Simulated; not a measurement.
Bi I, 83 electrons, occupied as [Hg] 6p1 7s2 (not the ground configuration). All-electron calculation, Dirac Kohn-Sham, PBEsol, spin-unpolarised, spherical densities, finite nucleus; open shells are shared between the two j in proportion to 2j + 1; Fermi nuclear charge, rms radius 5.5211 fm. Program: a radial shooting solver on a logarithmic mesh with Libxc functionals.

Spin-orbit splittings of the eigenvalues, e(l+1/2) - e(l-1/2), with zeta = 2 splitting/(2l+1) and mean radii in bohr:

shell  occ.  splitting (eV)  zeta (eV)  <r> j=l-1/2  <r> j=l+1/2
2p        6            2318       1545      0.05389      0.06294
3p        6           519.0      346.0       0.1616       0.1780
3d       10           110.1      44.03       0.1545       0.1595
4p        6           128.0      85.33       0.3778       0.4126
4d       10           23.90      9.558       0.4162       0.4273
4f       14           5.492      1.569       0.4381       0.4442
5p        6           24.73      16.49       0.8851       0.9749
5d       10           3.026      1.210        1.205        1.247
6p        1           2.538      1.692        2.505        2.837

Run time: the run behind this took 0.19 s (wall time) on one thread (processor not recorded).
